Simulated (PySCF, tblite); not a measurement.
Isomers of C6H8FOS (doublet state), one GFN2-xTB conformer each. Single-point energies are computed at B3LYP/pcH-1 (PySCF, gas phase, no added dispersion term), electronic only. GFN2-xTB treats the open shell by occupation alone, and not every SCF solution was tested for stability.

Question: Rank them by B3LYP/pcH-1 energy, lowest first (kcal/mol).
A. `[CH2:1]=[CH:2][C:3]1[CH2:4][C@@H:5]([F:6])[S@:7](=[O:8])[CH2:9]1` (doublet state) with C1–C2–C3–C4 -6°, C2–C3–C4–C5 -163°, C3–C4–C5–F6 -94°, C4–C5–S7–O8 70°, C5–S7–C9–C3 42°
B. `[CH3:1][CH:2][C:3]1=[CH:4][S@@:5](=[O:6])[C@H:7]([F:8])[CH2:9]1` (doublet state) with C1–C2–C3–C4 -179°, C3–C4–S5–O6 -91°, C4–S5–C7–F8 96°, S5–C7–C9–C3 26°, C2–C3–C9–C7 164°
C. `[CH2:1]=[CH:2][C@H:3]1[CH:4][S@@:5](=[O:6])[C@H:7]([F:8])[CH2:9]1` (doublet state) with C1–C2–C3–C4 112°, C2–C3–C4–S5 115°, C3–C4–S5–O6 -127°, C4–S5–C7–F8 154°, S5–C7–C9–C3 -43°
D. `[CH2:1][CH2:2][C:3]1=[CH:4][S@@:5](=[O:6])[C@H:7]([F:8])[CH2:9]1` (doublet state) with H–C1–C2–C3 80° and -86°, C1–C2–C3–C4 -100°, C3–C4–S5–O6 -90°, C4–S5–C7–F8 97°, S5–C7–C9–C3 25°, C2–C3–C9–C7 168°
E. `[CH3:1][S@@:2](=[O:3])[C@:4]12[CH:5][C@H:6]([CH2:7]1)[C@H:8]2[F:9]` (doublet state) with C1–S2–C4–C5 -49°

Answer: A (0.0), B (1.1), C (20.5), D (20.6), E (64.4).

As drawn, the highest has a four-membered ring, which the lowest lacks. Neighbours under 5.0 kcal/mol apart (C=C[C]1C[C@@H](F)[S@](=O)C1 and C[CH]C1=C[S@@](=O)[C@H](F)C1; C=C[C@H]1[CH][S@@](=O)[C@H](F)C1 and [CH2]CC1=C[S@@](=O)[C@H](F)C1) can change places with a better method, another conformer or zero-point energy. GFN2-xTB itself gives, in the same order: 0.5, 0.0, 21.7, 23.0, 57.9. GFN2-xTB puts C[CH]C1=C[S@@](=O)[C@H](F)C1 lowest instead; measured from each level's own lowest isomer, the values differ by up to 6.5 kcal/mol (C[S@@](=O)[C@]12[CH][C@H](C1)[C@H]2F: 57.9 against 64.4).

Q: What happens when harmonic zero-point energies from GFN2-xTB frequencies are added?

A: 
| SMILES | ZPE (kcal/mol) | electronic (kcal/mol) | with ZPE (kcal/mol) |
| --- | --- | --- | --- |
| C=C[C]1C[C@@H](F)[S@](=O)C1 | 78.3 | 0.0 | 0.0 |
| C[CH]C1=C[S@@](=O)[C@H](F)C1 | 78.2 | 1.1 | 1.0 |
| C=C[C@H]1[CH][S@@](=O)[C@H](F)C1 | 78.1 | 20.5 | 20.4 |
| [CH2]CC1=C[S@@](=O)[C@H](F)C1 | 77.5 | 20.6 | 19.8 |
| C[S@@](=O)[C@]12[CH][C@H](C1)[C@H]2F | 78.3 | 64.4 | 64.4 |

The zero-point energies span 0.8 kcal/mol. The lowest isomer stays, but the order above it changes.

Wall time of the runs with 17 atoms in the input: PySCF (5 runs), 1.9 to 2.6 min each. They ran on one thread of Arm Neoverse V1 or Arm Neoverse V2. The hosts were shared, so the times are rough.
